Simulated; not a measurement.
CH8BInSi, SMILES `[BH2][In]([CH3])[SiH3]` at its PBE0-D4/def2-TZVP geometry, where that method's forces vanish. Total charge 0; spin multiplicity 1. In: def2 effective core potential.

```xyz
12

B    -0.7068    2.1875    1.1666
In   -0.2680    0.2392    0.1691
C    -1.6632   -1.3897   -0.1171
Si    2.1007   -0.2760   -0.7590
H    -0.5312    2.3526    2.3403
H    -1.0921    3.1408    0.5516
H    -1.8007   -1.5541   -1.1883
H    -1.2441   -2.3045    0.3071
H    -2.6321   -1.1928    0.3405
H     2.0682   -1.2309   -1.9044
H     2.9309   -0.9086    0.3093
H     2.8384    0.9365   -1.2158
```

(1) What forces (eV/Å) does B3LYP-D4/def2-TZVPP give on these atoms? (Estimate.)

## Answers

(1) Computed: 
```
B1  -0.057  0.220  0.116
In2  0.069  0.127  0.031
C3  -0.186 -0.227 -0.043
Si4  0.190 -0.050 -0.078
H5  -0.015 -0.018 -0.129
H6   0.044 -0.105  0.065
H7   0.003  0.007  0.057
H8  -0.028  0.045 -0.021
H9   0.053 -0.017 -0.027
H10  0.007  0.054  0.063
H11 -0.043  0.033 -0.059
H12 -0.038 -0.070  0.025
```

B3LYP here is the variant with VWN-RPA as its local correlation; programs differ in this.

Wall-clock times of runs on this molecule (12 atoms): PBE0-D4/def2-TZVPP single point, 2.2 s; B3LYP-D4/def2-TZVPP single point, 4.3 s; PBE0-D4/def2-TZVP relaxation, 32 s; PBE0-D4/def2-TZVP vibrational analysis, 2.2 min. They ran on 4 threads of Intel Xeon Platinum 8488C. The hosts were shared, so the times are rough. The program was a development build.
